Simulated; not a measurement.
Results of a calculation; reference values are marked as such.
All-electron atom: Ti14+ in [He] 2s1.5 2p4 3s0.5 (fractional occupations, a model configuration).

Level of theory: scalar-relativistic Kohn-Sham, OLYP, spin-unpolarised, spherical densities, finite nucleus; Fermi nuclear charge, rms radius 3.5921 fm (a radial shooting solver on a logarithmic mesh with Libxc functionals).

Energy parts (eV):
| part | energy |
|---|---|
| total | -19675.116 |
| kinetic | 19869.742 |
| electron-nucleus | -42382.491 |
| Hartree | 3582.484 |
| exchange-correlation | -744.851 |

Orbitals (lengths in bohr, moments of r in powers of bohr; <r^-3> diverges for s and p1/2; r(90%) holds 90 % of the orbital's charge):
[
 {"orbital": "1s", "occ.": "2", "eigenvalue (eV)": "-5437.350", "<r>": "0.06939", "r(90%)": "0.124", "<r^-3>": "-", "<1/r>": "21.84"},
 {"orbital": "2s", "occ.": "1.5", "eigenvalue (eV)": "-1009.619", "<r>": "0.3071", "r(90%)": "0.472", "<r^-3>": "-", "<1/r>": "4.827"},
 {"orbital": "2p", "occ.": "4", "eigenvalue (eV)": "-931.7666", "<r>": "0.2688", "r(90%)": "0.436", "<r^-3>": "304.4", "<1/r>": "4.730"},
 {"orbital": "3s", "occ.": "0.5", "eigenvalue (eV)": "-385.7257", "<r>": "0.7672", "r(90%)": "1.11", "<r^-3>": "-", "<1/r>": "1.900"}
]

The highest occupied level is 3s at -385.73 eV. The electron density at the nucleus is 8406 e/bohr^3 (large components only). The density falls to 0.001 e/bohr^3 at r = 1.51 bohr.

Cost: the run behind this needed 5.9 s on one thread (processor not recorded).
